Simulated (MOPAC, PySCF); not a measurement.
NB11H12, neutral singlet in the gas phase. The geometry has C5v symmetry (within 0.05 Å) and had no frequency check at the DFT level, so a distortion to lower symmetry isn't ruled out.

Z-matrix (Å, degrees):
```
N
H 1 1.0197
B 1 1.6972 2 115.38
H 3 1.1956 1 114.14 2 0.00
B 1 1.6973 2 115.37 3 -144.00
H 5 1.1956 1 114.13 2 0.00
B 1 1.6974 2 115.38 3 144.00
H 7 1.1956 1 114.14 2 0.00
B 1 1.6975 2 115.38 3 72.00
H 9 1.1956 1 114.13 2 0.00
B 1 1.6975 2 115.38 3 -72.00
H 11 1.1956 1 114.13 2 0.00
B 11 1.7593 12 132.75 1 -136.19
H 13 1.1997 11 119.05 12 -10.30
B 11 1.7593 12 132.75 1 136.20
H 15 1.1997 11 119.05 12 10.30
B 9 1.7593 10 132.75 1 136.19
H 17 1.1997 9 119.05 10 10.30
B 7 1.7594 8 132.74 1 -136.20
H 19 1.1997 7 119.05 8 -10.30
B 9 1.7594 10 132.75 1 -136.20
H 21 1.1997 9 119.05 10 -10.29
B 21 1.7827 22 124.86 9 144.12
H 23 1.1997 21 121.42 22 0.00
```
Charge 0, spin multiplicity 1.

All levels are single points at this geometry (PBE0-D3(BJ)/def2-SVP); Pople sets use spherical d functions. Orbital energies aren't observables, and empty levels follow the basis.

PM3 in MOPAC gives gap (eV) = 10.86.

Q: Estimate the gap (eV) from each of these levels: B3LYP-D3(BJ)/def2-SVPD in PySCF; PBE-D3(BJ)/def2-SVPD in PySCF; ωB97X-D3(BJ)/def2-SVPD in PySCF; B3LYP/6-31G* in PySCF; PBE/6-31G* in PySCF; HF/6-31G* in PySCF; AM1 in MOPAC; PM6 in MOPAC.

A: 
| level | gap (eV) |
|---|---|
| B3LYP-D3(BJ)/def2-SVPD in PySCF | 7.79 |
| PBE-D3(BJ)/def2-SVPD in PySCF | 6.24 |
| ωB97X-D3(BJ)/def2-SVPD in PySCF | 12.25 |
| B3LYP/6-31G* in PySCF | 8.14 |
| PBE/6-31G* in PySCF | 6.37 |
| HF/6-31G* in PySCF | 14.40 |
| AM1 in MOPAC | 9.33 |
| PM6 in MOPAC | 8.82 |
